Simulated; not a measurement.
Results at the PBE0-D4/def2-TZVP geometry: HOMO energy (ωB97M-V/def2-TZVPP) -9.41 eV; LUMO energy (PBE0/def2-TZVPP) -1.48 eV; size of the dipole moment (B3LYP/def2-TZVPP) 2.18 D.

Q: Which molecule gave them?
A. `C=C(Cl)[SiH2][SiH3]`
B. `FC1([SeH])C=N1`
C. `OC(O)Br`
D. `FC1=NC[Se]1`

A: D. The others give `OC(O)Br`: -10.33, -0.06, 2.40; `C=C(Cl)[SiH2][SiH3]`: -9.72, -0.85, 1.26; `FC1([SeH])C=N1`: -9.26, -1.40, 2.76.

B3LYP here is the variant with VWN-RPA as its local correlation; programs differ in this.

Wall times of runs on species here: PBE0-D4/def2-TZVP vibrational analysis (3 runs), 86 s to 2.1 min each. They ran on 2 to 4 threads of Arm Neoverse V1 or Intel Xeon Platinum 8488C (where recorded). Some shared hosts; development build.
